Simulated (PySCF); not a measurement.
C3H10Si2 (SMILES C[SiH2]/C=C/[SiH3]), singlet, at a GFN2-xTB geometry; PBE0/6-31G (PySCF).

Starting point, a job that works:

Input for PySCF:
```python
from pyscf import gto, scf, dft

mol = gto.Mole()
mol.atom = '''
    Si    2.79365590    0.31661071    0.01313599
    C     1.06151391   -0.39745580    0.18123767
    C    -0.06852056    0.30583981    0.23028639
    Si   -1.80410188   -0.41146223    0.38937679
    C    -2.85975085    0.21489964   -1.06101629
    H     2.72292288    1.77875795   -0.01627526
    H     3.40095392   -0.17413984   -1.22825164
    H     3.60761049   -0.12031504    1.15149093
    H     0.98572975   -1.47850157    0.24028741
    H     0.00891685    1.38717753    0.17228491
    H    -1.73923356   -1.87823205    0.36846209
    H    -2.40000045    0.03794665    1.65677991
    H    -2.91554934    1.29995008   -1.06885160
    H    -2.44942011   -0.09951458   -2.01679915
    H    -3.87514197   -0.16490995   -0.99735330
'''
mol.basis = '6-31g'
mol.verbose = 4
mol.build()

mf = dft.RKS(mol)
mf.xc = 'pbe0'
mf.kernel()
```

It converges to -698.76698 Eh.

Edit:
```diff
 mf = dft.RKS(mol)
-mf.xc = 'pbe0'
+mf.xc = '0.25*HF + PBE, PBE'
 mf.kernel()
```

### Question
What does the program do after this edit?

### Answer
The exchange weights add up to more than one. The run ends without an error, but with the wrong result: -713.67816 Eh against -698.76698 Eh for the correct input (-14.91 Eh). Signs: functional in use 0.25*HF + PBE, PBE in place of pbe0.

Edit:
```diff
 mf = dft.RKS(mol)
-mf.xc = 'pbe0'
+mf = mf.define_xc_('0.25*HF + 0.75*PBE, PBE', xctype='GGA')
 mf.kernel()
```

### Question
What happens when this is run?

### Answer
The hybrid was given through define_xc_ with an HF term. The run ends without an error, but the exact-exchange term is dropped: -683.89403 Eh against -698.76698 Eh for the correct input.

Edit:
```diff
 mf = dft.RKS(mol)
-mf.xc = 'pbe0'
+mf.xc = '25*HF + 0.75*PBE, PBE'
 mf.kernel()
```

### Question
What does the program do after this edit?

### Answer
Exact exchange was typed in per cent. The run doesn't converge: `SCF not converged.`.
